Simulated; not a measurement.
Gas-phase electronic energies from the program, PBE0-D4/def2-TZVP geometries. CBS: MP2 limit from def2 TZ/QZ plus the TZ coupled-cluster correction, frozen cores. Each species was taken in one conformer, which may not be the lowest.

Consider the formal exchange of groups at a B–C bond: `BCN=C` + `BCCO` → `BCC(B)O` + `C=NC`.

`BCN=C`:

```xyz
10

B    -0.211   -0.842   -1.458
C     0.519   -0.069   -0.326
N    -0.238    0.970    0.318
C    -0.436    0.880    1.557
H     0.347   -1.783   -1.946
H    -1.277   -0.499   -1.872
H     1.012   -0.762    0.379
H     1.351    0.400   -0.886
H    -1.024    1.646    2.061
H    -0.042    0.059    2.173
```

`BCCO`:

Z-matrix (Å, degrees):
```
C
C 1 1.515
B 1 1.550 2 117.8
H 1 1.099 2 111.5 3 -130.0
H 1 1.107 2 108.9 3 116.3
O 2 1.413 1 113.7 3 -169.3
H 2 1.092 1 109.9 3 -51.2
H 2 1.099 1 109.9 3 66.1
H 3 1.199 1 121.5 2 13.5
H 3 1.197 1 120.0 2 -169.4
H 6 0.961 2 108.3 1 -59.4
```

`BCC(B)O`:

Cartesian coordinates in Å:
```
B -1.622 0.970 0.314
C -0.096 0.714 0.203
C 0.337 -0.608 -0.491
B 1.853 -0.609 -0.174
O -0.338 -1.722 0.052
H -2.439 0.130 0.050
H -2.017 2.033 0.695
H 0.234 0.710 1.260
H 0.400 1.593 -0.229
H 0.122 -0.502 -1.564
H 2.275 -1.242 0.747
H 2.574 0.126 -0.785
H -1.283 -1.592 -0.077
```

`C=NC`:

Cartesian coordinates in Å:
```
C -0.020 -1.020 0.805
N -0.621 -0.451 -0.141
C -0.058 0.766 -0.663
H 0.909 -0.633 1.249
H -0.425 -1.943 1.218
H 0.866 1.080 -0.155
H 0.148 0.635 -1.729
H -0.798 1.566 -0.583
```

```csv
species,CCSD(T)/CBS(def2) energy (Eh)
`BCN=C`,-159.15053
`BCCO`,-180.25388
`BCC(B)O`,-205.62346
`C=NC`,-133.77870
```

(1) Work out ΔE.

Largest T1 diagnostic among the species: 0.012.

Answers

(1) ΔE = (-205.62346) + (-133.77870) − (-159.15053) − (-180.25388) = 0.00225 Eh = +0.06 eV.

The D4 term adds −0.03 eV with B3LYP and −0.02 eV with PBE0; it sums over pairs of atoms, weighted by their polarisabilities, and B3LYP, whose exchange is more repulsive, gets the larger term. In def2-TZVPP, CCSD(T) changes the Hartree–Fock value by −0.11 eV (the triples alone add −0.02 eV) and MP2 changes it by −0.11 eV.

B3LYP here is the variant with VWN-RPA as its local correlation; programs differ in this.

Wall times of runs on species here (8 to 13 atoms): PBE0-D4/def2-TZVPP single point (4 runs), 1.6 to 2.8 s each on 2 to 4 threads; PBE0-D4/def2-TZVP relaxation (4 runs), 23 to 81 s each on 2 to 4 threads; PBE0-D4/def2-TZVP vibrational analysis (3 runs), 58 s to 2.1 min each on 2 threads; CCSD(T)/def2-TZVPP single point (4 runs), 21 s to 2 min each on 2 to 4 threads. They ran on various Arm Neoverse and Intel Xeon processors (where recorded). Some hosts were shared, so the times are rough. The program was a development build.
